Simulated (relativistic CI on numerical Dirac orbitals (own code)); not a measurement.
**Slater and spin-orbit integrals, Es⁶⁴⁺**

Computed by Dirac-Coulomb-Breit CI, orbitals from a KLI potential per configuration, model QED, unscaled Slater integrals (own radial code, finite nucleus).

Slater integrals F^k, G^k are unscaled and averaged over j, outside the closed core [Ar] 3d10; ζ comes from projecting the Hamiltonian with its Breit term on Σ l·s of the shell.

- 4s²4p⁵: ζ(4p) = 2.4609e+06 cm⁻¹; <r>(4p) = 0.2715, <r^2>(4p) = 0.08391 (bohr units).
- 4s²4p⁴4d: F^2(4p,4p) = 367760, ζ(4p) = 2.4631e+06, F^2(4p,4d) = 364190, G^1(4p,4d) = 444890, G^3(4p,4d) = 286010, ζ(4d) = 289870 cm⁻¹; <r>(4p) = 0.2715, <r^2>(4p) = 0.08392, <r>(4d) = 0.2706, <r^2>(4d) = 0.08392 (bohr units).
- 4s²4p⁴4f: F^2(4p,4p) = 367600, ζ(4p) = 2.4583e+06, F^2(4p,4f) = 374070, G^2(4p,4f) = 275800, G^4(4p,4f) = 207580, ζ(4f) = 63048 cm⁻¹; <r>(4p) = 0.2716, <r^2>(4p) = 0.084, <r>(4f) = 0.2461, <r^2>(4f) = 0.06805 (bohr units).

Averages of the first 10 configurations, taken without configuration mixing, which lowers the lowest level and can move excited configurations by several eV; other configurations of the list can lie among them:

| Configuration | Parity | States | Average energy above the lowest level (eV) |
| --- | --- | --- | --- |
| 4s²4p⁵ | odd | 6 | 153.9 |
| 4s²4p⁴4d | even | 150 | 614.4 |
| 4s4p⁶ | even | 2 | 654.3 |
| 4s²4p⁴4f | odd | 210 | 954.3 |
| 4s4p⁵4d | odd | 120 | 1107.5 |
| 4s4p⁵4f | even | 168 | 1447.7 |
| 4s²4p³4d4f | even | 2800 | 1416.0 |
| 4s4p⁴4d² | even | 1350 | 1565.7 |
| 4p⁶4d | even | 10 | 1617.3 |
| 4p⁶4f | odd | 14 | 1957.6 |

Time and hardware: the calculation behind this needed 1.8 s (wall time) on one thread of Arm Neoverse V2. The host was shared, so the time is rough.
